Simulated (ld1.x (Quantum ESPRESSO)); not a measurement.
# LDA (PZ) PAW dataset for Po (Z = 84), scalar-relativistic all-electron reference.

ld1.x (Quantum ESPRESSO) 7.5 input, shortened:

```
&input
   title='Po', zed=84., rel=1, dft='PZ', iswitch=3,
   config='[Xe] 4f14 5d10 6s2 6p4'
 /
 &inputp
   pseudotype=3, lpaw=.true., tm=.true., lloc=-1, rcloc=1.35,
   nlcc=.true., rcore=1.45,
   which_augfun='PSQ', rmatch_augfun=1.35
 /
6
6S  1  0   2.00   0.00  1.35  1.70  0.0
6S  1  0   0.00   1.65  1.35  1.70  0.0
6P  2  1   4.00   0.00  1.65  2.00  0.0
6P  2  1   0.00   2.30  1.65  2.00  0.0
5D  3  2  10.00   0.00  1.50  2.05  0.0
5D  3  2   0.00  -1.90  1.50  2.05  0.0
 &test
   configts(1)='5d10 6s2 6p4'
 /
```

Task: Does the generator finish with these settings?

Result: No. ld1.x (Quantum ESPRESSO) 7.5 stopped with "new_paw_hamiltonian: negative rho": the spherical valence density built from the smooth waves and the augmentation charge turned negative at some radius.

Run time: the run behind this lasted 0.68 s of wall time on one thread (processor not recorded).
